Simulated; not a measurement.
CH3BOSe can be A, `[SeH]C1BO1`, or B, `B[Se]C=O`.

Calculated with an electronic-structure code (gas phase, PBE0-D4/def2-TZVP geometries, no zero-point term in ΔE). CCSD(T)/CBS adds triple-zeta CCSD(T) − MP2 to the extrapolated MP2 energy (def2 sets, frozen cores). DFT in def2-TZVPP. B3LYP here is the variant with VWN-RPA as its local correlation; programs differ in this. For Se outer-core shells are correlated without core-valence functions, which leaves a few kJ/mol of doubt a bond. Scalar relativity is left out up to krypton. Each species was taken in one conformer, which may not be the lowest.

(1) Which isomer does CCSD(T)/CBS put lower? Give the gap. (Best estimate.)

(2) Give E(B) − E(A) in kcal/mol with PBE-D4, ωB97M-V, B3LYP-D4, B3LYP, B2PLYP, CCSD(T)/def2-SVP, LDA (SPW92). (Best estimate.)

(3) Does the order hold for the free energy at 298.15 K (harmonic terms from PBE0-D4)? (Best estimate.)

Largest T1 diagnostic: 0.016.

Results:

(1) The calculation gave: B, by 8.5 kcal/mol.

(2) The program gave: PBE-D4 -9.5, ωB97M-V -6.6, B3LYP-D4 -10.7, B3LYP -10.6, B2PLYP -10.0, CCSD(T)/def2-SVP -9.5, LDA (SPW92) -4.6. None reverses the order clearly.

(3) The calculation gave: Yes: G(B) − G(A) = -9.0 kcal/mol, for one conformer each.

From PBE to PBE0 (25 % exact exchange), in def2-TZVPP and without D4, E(B) − E(A) moves by +1.4 kcal/mol. In def2-TZVPP, CCSD(T) changes the Hartree–Fock value by +3.9 kcal/mol (the triples alone add −0.4 kcal/mol) and MP2 changes it by +5.1 kcal/mol.

Wall times of runs on species here (7 atoms): PBE-D4/def2-TZVPP single point (2 runs), 3 to 3.5 s each; CCSD(T)/def2-SVP single point (2 runs), 5.5 to 6.5 s each; B97M-V/def2-TZVPP single point (2 runs), 13 to 15 s each; PBE0-D4/def2-TZVP vibrational analysis (2 runs), 1.8 to 2.1 min each. They ran on 2 threads of Arm Neoverse V1. The hosts were shared, and the program was a development build.
